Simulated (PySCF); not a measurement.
Identify the unknown among the candidates.

All candidates are C7H13ClOSi.

* 1H NMR: chemical shifts (computed TMS as zero) by class: 4.97 (1 H), 4.56 (1 H), 4.06 (1 H), 3.11 (1 H), 2.95 (1 H), 1.91 (3 H), 1.89 (1 H), 1.74 (1 H), 1.23 (3 H) ppm [GIAO PBE0/pcSseg-1]
* Rotational structure: rotational constants A, B, C: 1.265, 0.461, 0.353 GHz [GFN2-xTB]
* 13C NMR: chemical shifts (computed TMS as zero) by class: 81.1 (1 C), 79.4 (1 C), 63.8 (1 C), 34.9 (1 C), 20.6 (1 C), 6.8 (1 C), 4.8 (1 C) ppm [GIAO PBE0/pcSseg-1]
* Dipole: 1.06 D [PBE0/pcSseg-1]
* NMR, other nuclei: isotropic shieldings of nuclei other than C and H, by class: 290 (1 O), 364 (1 Si), 937 (1 Cl) ppm [GIAO PBE0/pcSseg-1]

Electronic properties: PySCF, gas phase, density fitting. Levels stand in brackets. Isolated species at its GFN2-xTB geometry (one conformer only). NMR values are class means; diastereotopic atoms form classes of their own.

**Question.** Which candidate is it?
A. `CC(C)=C(C=O)[C@H](C)[SiH2]Cl`
B. `CC#CC[Si@H](CCl)OCC`
C. `CC(C)=C(C=O)CC[SiH2]Cl`
D. `C=C(C)/C(=C/O[SiH3])[C@@H](C)Cl`

**Answer.** B. It is `CC#CC[Si@H](CCl)OCC`. Numbering: `[CH3:1][C:2]#[C:3][CH2:4][Si@H:5]([CH2:6][Cl:7])[O:8][CH2:9][CH3:10]`. Its formula, C7H13ClOSi, gives 2 degrees of unsaturation: 0 rings and 2 π bonds in the structure found. 7 carbons fall into 7 classes; from least to most shielded: alkyne carbon [C2] (81.1 ppm), alkyne carbon [C3] (79.4 ppm), sp3 carbon bound to oxygen [C9] (63.8 ppm), sp3 C–Cl carbon [C6] (34.9 ppm), methyl carbon [C10] (20.6 ppm), sp3 carbon bound to silicon [C4] (6.8 ppm), propargylic carbon [C1] (4.8 ppm). Hydrogen classes from least to most shielded: 1 H on an oxygen-bound silicon, Si5 (4.97 ppm), 1 H on an sp3 carbon bound to oxygen, C9 (4.56 ppm), 1 H on an sp3 carbon bound to oxygen, C9 (4.06 ppm), 1 H on an sp3 C–Cl carbon, C6 (3.11 ppm), 1 H on an sp3 C–Cl carbon, C6 (2.95 ppm), 3 H on a propargylic carbon, C1 (1.91 ppm), 1 H on an sp3 carbon bound to silicon, C4 (1.89 ppm), 1 H on an sp3 carbon bound to silicon, C4 (1.74 ppm), 3 H on a methyl carbon, C10 (1.23 ppm). The other shieldings belong to: 290 ppm, silyl ether oxygen [O8]; 364 ppm, oxygen-bound silicon [Si5]; 937 ppm, alkyl chlorine [Cl7]. The optimised geometry has point group C1 and is an asymmetric top.

The others, at the same levels:
- `C=C(C)/C(=C/O[SiH3])[C@@H](C)Cl` fails: its computed 13C shifts are 146.7 (1 C), 142.9 (1 C), 135.4 (1 C), 121.9 (1 C), 55.0 (1 C), 26.4 (1 C), 24.7 (1 C) ppm, 1H shifts are 6.45 (1 H), 6.26 (1 H), 5.66 (1 H), 5.52 (1 H), 5.10 (3 H), 1.94 (3 H), 1.63 (3 H) ppm and rotational constant A is 1.160 GHz (against 1.265 GHz).
- `CC(C)=C(C=O)CC[SiH2]Cl` fails: its computed 13C shifts are 198.2 (1 C), 165.6 (1 C), 139.8 (1 C), 27.7 (1 C), 27.4 (1 C), 26.5 (1 C), 22.4 (1 C) ppm, 1H shifts are 9.94 (1 H), 5.14 (2 H), 2.57 (3 H), 2.43 (2 H), 2.10 (3 H), 0.79 (2 H) ppm and rotational constant A is 1.737 GHz (against 1.265 GHz).
- `CC(C)=C(C=O)[C@H](C)[SiH2]Cl` fails: its computed 13C shifts are 197.2 (1 C), 166.1 (1 C), 148.2 (1 C), 27.8 (1 C), 24.8 (1 C), 22.6 (1 C), 14.4 (1 C) ppm, 1H shifts are 10.04 (1 H), 5.52 (1 H), 5.15 (1 H), 2.31 (3 H), 2.10 (3 H), 1.89 (1 H), 0.97 (3 H) ppm and smallest rotational constant is 0.630 GHz (against 0.353 GHz).

Each candidate is one conformer, not necessarily the lowest. Dipoles, sizes and rotational constants follow the conformer. The torsions of the flexible species, by atom-mapped SMILES:
- `[CH3:1][C:2]#[C:3][CH2:4][Si@H:5]([CH2:6][Cl:7])[O:8][CH2:9][CH3:10]`: C3–C4–Si5–C6 -67°, C4–Si5–C6–Cl7 175°, C4–Si5–O8–C9 176°, Si5–O8–C9–C10 -153°
- `[CH2:1]=[C:2]([CH3:3])/[C:4](=[CH:5]/[O:6][SiH3:7])[C@@H:8]([CH3:9])[Cl:10]`: C1–C2–C4–C5 148°, C4–C5–O6–Si7 175°, C2–C4–C8–C9 -46°
- `[CH3:1][C:2]([CH3:3])=[C:4]([CH:5]=[O:6])[CH2:7][CH2:8][SiH2:9][Cl:10]`: C2–C4–C5–O6 6°, C2–C4–C7–C8 -94°, C4–C7–C8–Si9 171°, C7–C8–Si9–Cl10 -63°
- `[CH3:1][C:2]([CH3:3])=[C:4]([CH:5]=[O:6])[C@H:7]([CH3:8])[SiH2:9][Cl:10]`: C2–C4–C5–O6 -166°, C2–C4–C7–C8 -100°, C4–C7–Si9–Cl10 -41°

Time and hardware: 4 timed runs behind this (PBE0/pcSseg-1 NMR shielding; inputs of 23 atoms) needed 79 s to 2.5 min of wall time each, on one thread of Arm Neoverse N1 or Arm Neoverse V1. The hosts were shared with other jobs, which can slow a run.
